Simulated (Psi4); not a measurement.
BrIPb, singlet, at a GFN2-xTB geometry (such geometries of metal compounds can be far from the true shape) (core potentials on I, Pb).

The Psi4 input:
```
memory 2 GB

molecule mol {
0 1
Pb    0.178938   -0.191186    0.866854
Br    1.155264   -1.935539   -0.776561
I    -1.039757    1.573982   -0.828347
}

set {
  basis def2-svpd
  reference rks
}

energy('pbe')
print_variables()
```

Question: What does this run give for the nuclear repulsion energy, number of basis functions, dipole moment?

Answer: 
| Property | Value |
|---|---|
| nuclear repulsion energy | 375.7604 Eh |
| number of basis functions | 108 |
| dipole moment | 3.32 D |
